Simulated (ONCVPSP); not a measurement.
# Pseudopotential generation for neptunium: ONCV, PBE, scalar-relativistic.

```
Element                 : neptunium (Np)
Generator               : ONCVPSP 4.0.1
Type                    : optimised norm-conserving Vanderbilt (ONCV)
Functional              : PBE
Relativity              : scalar-relativistic
Frozen core             : [Xe] 4f14 5d10
Valence charge          : 15
Reference configuration : 5f4 6s2 6p6 6d2 7s1
Partial waves           : 6s+7s: rc 2.30 bohr, ncon 3, nbas 6, qcut 4.7 1/bohr, 2 projectors; 6p: rc 2.10 bohr, ncon 3, nbas 6, qcut 4 1/bohr, 2 projectors, debl 2 Ha; 6d: rc 2.65 bohr, ncon 5, nbas 9, qcut 4 1/bohr, 2 projectors, debl 2.5 Ha; 5f: rc 1.90 bohr, ncon 5, nbas 9, qcut 9.2 1/bohr, 2 projectors, debl 0.6 Ha
Local potential         : polynomial inside 1.30 bohr (lpopt 5, dvloc0 3 Ha)
Core correction         : Teter function, fcfact 1.75, rcfact 1.45
```

Problem. Does the generator finish with these settings?

Solution. Yes, a potential is produced and its reference levels are reproduced.

Problem. Estimate the cutoffs (Ha) at which the residual kinetic energy of the hardest occupied pseudo-wave falls to 1 and 0.1 mHa per electron.

Solution. 35 Ha and 39 Ha.

Problem. What does a ghost test show?

Solution. Ghosts flagged at negative energy: s at -43.9 eV; GHOST(+) flagged for p at 74.9 eV, d at 139.9 eV. A true bound ghost makes a file unfit for plane-wave use.

Problem. Which valence shell sets the plane-wave cutoff?

Solution. 5f: 35 Ha for 1 mHa per electron, against 8 Ha for 6p.

Problem. Tests: 5f4 6s2 6p6 6d1 7s2; 5f4 6s2 6p6 6d1 7s1; 5f4 6s2 6p6 6d1 7s0; 5f3 6s2 6p6 6d2 7s2. Which has the largest error in its energy relative to the reference configuration, and how large is it?

Solution. 5f3 6s2 6p6 6d2 7s2, with +116 meV (all-electron minus pseudo) on +1.14 eV.

Cost: the ONCVPSP run behind this took 7.6 s on one thread (processor not recorded). Command: `oncvpsp.x < Np.dat > Np.out`.
